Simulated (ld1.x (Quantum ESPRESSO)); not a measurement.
## Pseudopotential generation for polonium: RRKJ, PW91, fully relativistic.

```json
{"Element": "Po", "Generator": "ld1.x (Quantum ESPRESSO) 7.5", "Type": "norm-conserving RRKJ (Kleinman–Bylander form)", "Functional": "PW91", "Relativity": "fully relativistic", "Frozen core": "[Xe] 4f14", "Valence charge": "16", "Reference configuration": "5d10 6s2 6p4", "Partial waves": "6s (bound): rc 1.80 bohr; 6p (bound): rc 2.55 bohr; 5d (bound): rc 1.55 bohr", "Local potential": "all-electron potential smoothed inside 2.25 bohr (lloc = -1)", "Core correction": "none"}
```

Open shells are filled in proportion to 2j + 1 (rel_dist='average').

All-electron outer shells of the reference configuration (PW91, scalar-relativistic, ld1.x):

```json
{"shell": "5s", "level (eV)": "-171.99", "outermost node (bohr)": "0.43", "outermost maximum (bohr)": "0.76"}
{"shell": "5p", "level (eV)": "-106.23", "outermost node (bohr)": "0.47", "outermost maximum (bohr)": "0.83"}
{"shell": "5d", "level (eV)": "-33.26", "outermost node (bohr)": "0.50", "outermost maximum (bohr)": "0.99"}
{"shell": "6s", "level (eV)": "-16.99", "outermost node (bohr)": "0.96", "outermost maximum (bohr)": "1.79"}
{"shell": "6p", "level (eV)": "-5.67", "outermost node (bohr)": "1.11", "outermost maximum (bohr)": "2.30"}
```

Q: Is a potential produced?

A: No. ld1.x (Quantum ESPRESSO) 7.5 stopped with "compute_chi: n is too large": the Bessel-function wave could not be built (negative determinant in compute_phi), and the routine for χ then failed on it.

Run time: the calculation behind this lasted 0.21 s of wall time on one thread (processor not recorded).
